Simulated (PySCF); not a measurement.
One of the candidates below gave these computed data.

All candidates are C2H7F3OSi2.

- Polarisability: 79.8 au [PBE0/def2-SVPD]
- Dipole: 0.23 D [PBE0/def2-SVPD]
- UV, first state: lowest singlet excitation: 6.88 eV (180 nm, f = 0.001) [TDDFT PBE0/def2-SVPD]
- NMR, other nuclei: isotropic shieldings of nuclei other than C and H, by class: 342 (1 O), 301 (2 F), 445 (1 F), 386 (1 Si), 390 (1 Si) ppm [GIAO PBE0/pcSseg-1]
- Rotational structure: rotational constants A, B, C: 2.579, 0.803, 0.701 GHz [GFN2-xTB]
- 13C NMR: chemical shifts (computed TMS as zero) by class: 135.6 (1 C), 95.6 (1 C) ppm [GIAO PBE0/pcSseg-1]
- Triplet: lowest triplet excitation (Tamm–Dancoff): 6.55 eV [TDA PBE0/def2-SVPD]
- 1H NMR: chemical shifts (computed TMS as zero) by class: 5.26 (2 H), 5.23 (3 H), 5.14 (2 H) ppm [GIAO PBE0/pcSseg-1]

Gas-phase values; electronic properties from PySCF, density fitting. Levels stand in brackets. Isolated species at its GFN2-xTB geometry (one conformer only). NMR classes are plain means over equivalent atoms (diastereotopic ones count apart unless rotation or inversion swaps them), as if these changed places fast.

Task: Which candidate is it?
A. `O[SiH2]C[SiH2]C(F)(F)F`
B. `FC(F)(F)CO[SiH2][SiH3]`
C. `O[Si@H](C[SiH3])C(F)(F)F`
D. `FCC(F)(F)[SiH2]O[SiH3]`
E. `CO[SiH2][SiH2]C(F)(F)F`

Result: D. It is `FCC(F)(F)[SiH2]O[SiH3]`. Numbering: `[F:1][CH2:2][C:3]([F:4])([F:5])[SiH2:6][O:7][SiH3:8]`. Its formula, C2H7F3OSi2, gives 0 degrees of unsaturation, so no ring and no π bond. 2 carbons fall into 2 classes; from least to most shielded: CF2 carbon [C3] (135.6 ppm), sp3 C–F carbon [C2] (95.6 ppm). Hydrogen classes from least to most shielded: 2 H on an sp3 C–F carbon, C2 (5.26 ppm), 3 H on an oxygen-bound silicon, Si8 (5.23 ppm), 2 H on an oxygen-bound silicon, Si6 (5.14 ppm). The other shieldings belong to: 342 ppm, siloxane oxygen [O7]; 301 ppm, fluorine of a CF2 group [F4/F5]; 445 ppm, alkyl fluorine [F1]; 386 ppm, oxygen-bound silicon [Si8]; 390 ppm, oxygen-bound silicon [Si6]. By its constants the optimised geometry is an asymmetric top.

The others, at the same levels:
- `CO[SiH2][SiH2]C(F)(F)F` fails: its computed 13C shifts are 141.8 (1 C), 56.2 (1 C) ppm, 1H shifts are 5.46 (2 H), 4.18 (2 H), 3.69 (3 H) ppm and lowest singlet excitation is 6.21 eV (200 nm, f = 0.002) (against 6.88 eV).
- `O[Si@H](C[SiH3])C(F)(F)F` fails: its computed 13C shifts are 138.2 (1 C), -8.0 (1 C) ppm, 1H shifts are 5.02 (1 H), 4.01 (3 H), 2.15 (1 H), 0.57 (1 H), 0.30 (1 H) ppm and lowest singlet excitation is 7.46 eV (166 nm, f = 0.002) (against 6.88 eV).
- `O[SiH2]C[SiH2]C(F)(F)F` fails: its computed 13C shifts are 141.4 (1 C), -4.7 (1 C) ppm, 1H shifts are 5.16 (2 H), 4.43 (2 H), 2.07 (1 H), 0.03 (2 H) ppm and lowest singlet excitation is 7.40 eV (167 nm, f = 0.007) (against 6.88 eV).
- `FC(F)(F)CO[SiH2][SiH3]` fails: its computed 13C shifts are 134.2 (1 C), 69.4 (1 C) ppm, 1H shifts are 5.43 (2 H), 4.06 (2 H), 3.46 (3 H) ppm and rotational constant A is 3.324 GHz (against 2.579 GHz).

Each candidate is one conformer, not necessarily the lowest. Dipoles, sizes and rotational constants follow the conformer. The torsions of the flexible species, by atom-mapped SMILES:
- `[F:1][CH2:2][C:3]([F:4])([F:5])[SiH2:6][O:7][SiH3:8]`: F1–C2–C3–F4 -119°, C2–C3–Si6–O7 178°, C3–Si6–O7–Si8 9°
- `[CH3:1][O:2][SiH2:3][SiH2:4][C:5]([F:6])([F:7])[F:8]`: C1–O2–Si3–Si4 180°, O2–Si3–Si4–C5 180°, Si3–Si4–C5–F6 59°
- `[OH:1][Si@H:2]([CH2:3][SiH3:4])[C:5]([F:6])([F:7])[F:8]`: O1–Si2–C3–Si4 179°, O1–Si2–C5–F6 -39°, H–O1–Si2–C3 158°
- `[OH:1][SiH2:2][CH2:3][SiH2:4][C:5]([F:6])([F:7])[F:8]`: O1–Si2–C3–Si4 77°, Si2–C3–Si4–C5 -63°, C3–Si4–C5–F6 -53°, H–O1–Si2–C3 -61°
- `[F:1][C:2]([F:3])([F:4])[CH2:5][O:6][SiH2:7][SiH3:8]`: F1–C2–C5–O6 -57°, C2–C5–O6–Si7 -89°, C5–O6–Si7–Si8 -179°

Timing: 10 timed runs behind this (inputs of 15 atoms) took 19 s to 2.3 min of wall time each (median 55 s), on one thread of various Arm Neoverse and Intel Xeon processors. Among them: PBE0/pcSseg-1 NMR shielding (5 runs), 19 to 58 s each; TDDFT PBE0/def2-SVPD (4 runs), 54 s to 2.3 min each. This isn't a like-for-like benchmark. The hosts were shared, so the times are rough.
